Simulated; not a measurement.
Input (revPBE/def2-TZVPD):

Input:
```yaml
crystal:
  periodic: [false, false, false]
  atoms:
    - {symbol: Sc, position_ang: [-0.79306753, -0.57556806, -0.60354645]}
    - {symbol: I, position_ang: [-0.01484598, 1.77770537, -1.24102300]}
    - {symbol: I, position_ang: [0.32908028, -1.54965011, 1.48016405]}
basis:
  gaussian:
    orbitals: def2-TZVPD
hamiltonian:
  xc: {name: revPBE}
total_charge: 1
output: {forces: true}
```

Output:

```
Functional definition: revPBE
integrals: 0.11 GiB planned
1299 factors; their error is unknown
mean field: 0.64 GiB planned
mean field evaluation 1: about -36894.4146 eV, gradient 4.1e1 eV
mean field evaluation 2: about -36883.8089 eV, gradient 7.7e1 eV
mean field evaluation 4: about -36892.6976 eV, gradient 4.8e1 eV
mean field evaluation 8: about -36897.9962 eV, gradient 1.6e-3 eV
mean field -36897.99617173 eV, -1355.9763489511 hartree, gradient 2.2e-5 eV, S^2 0.000000; 0 other end points of the search recorded, 0 dependent functions left out
the calculation of the forces begins
reference -36897.99622427 eV, -1355.9763508817 hartree; 35, 35 occupied and 131, 131 virtual orbitals, 1299 factors
Total energy: -36897.99622427 eV, -1355.9763508817 hartree
Atom 0 at    -0.793068    -0.575568    -0.603546 Å, force    -0.150993    -0.109583    -0.114910 eV/Å
Atom 1 at    -0.014846     1.777705    -1.241023 Å, force     0.062719     0.178407    -0.043641 eV/Å
Atom 2 at     0.329080    -1.549650     1.480164 Å, force     0.088274    -0.068824     0.158551 eV/Å
Dipole moment:    -0.885495    -0.642647    -0.673887 e Å
```

The spin state was set by rule; other spins were not relaxed.
